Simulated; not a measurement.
Reaction (redistribution): `CCBBO` + `BC[SiH2]CC` → `BC[SiH2]BO` + `CCBCC`

Computed with an electronic-structure code on PBE0-D4/def2-TZVP structures; ΔE is electronic, products minus reactants. CBS: MP2 limit from def2 TZ/QZ plus the TZ coupled-cluster correction, frozen cores. DFT in def2-TZVPP. B3LYP here is the variant with VWN-RPA as its local correlation; programs differ in this. One conformer a species, not always the lowest.

```
             level  ΔE (kcal/mol)  difference from CCSD(T)/CBS
            PBE-D4           -4.4                         -1.4
         r2SCAN-D4           -3.6                         -0.6
          B3LYP-D4           -2.4                          0.6
           ωB97X-V           -2.7                          0.3
           ωB97M-V           -2.9                          0.1
            B2PLYP           -3.2                         -0.2
               PBE           -5.1                         -2.1
            r2SCAN           -3.9                         -0.9
             B3LYP           -3.6                         -0.6
SCS-MP2/def2-TZVPP           -2.3                          0.7
   CCSD/def2-TZVPP           -2.8                          0.2
CCSD(T)/def2-TZVPP           -3.1                         -0.1
SCS-MP2/def2-QZVPP           -2.2                          0.8
      HF/CBS(def2)           -1.6                          1.4
     MP2/CBS(def2)           -2.6                          0.4
    CCSD/CBS(def2)           -2.7                          0.3
       CCSD(T)/CBS           -3.0                            0
```

Largest T1 diagnostic among the species: 0.014.

In def2-TZVPP, CCSD(T) changes the Hartree–Fock value by −1.5 kcal/mol (the triples alone add −0.3 kcal/mol) and MP2 changes it by −1.0 kcal/mol. The D4 term adds +1.2 kcal/mol with B3LYP and +0.7 kcal/mol with PBE0; it sums over pairs of atoms, weighted by their polarisabilities, and B3LYP, whose exchange is more repulsive, gets the larger term.

CCSD(T)/CBS has its own doubt, a few kJ/mol and more with outer-core shells, so smaller differences from it don't rank the levels.

Wall times of runs on species here (13 to 16 atoms): PBE-D4/def2-TZVPP single point (4 runs), 2.6 to 16 s each; r2SCAN-D4/def2-TZVPP single point (4 runs), 4.7 to 15 s each; wB97X-V/def2-TZVPP single point (4 runs), 7.5 to 19 s each; B97M-V/def2-TZVPP single point, 24 s; PBE0-D4/def2-TZVP relaxation (4 runs), 47 s to 7 min each; CCSD(T)/def2-TZVPP single point (4 runs), 3.1 to 21 min each. They ran on 4 threads of various AMD EPYC and Arm Neoverse processors. The hosts were shared, so the times are rough. The program was a development build.
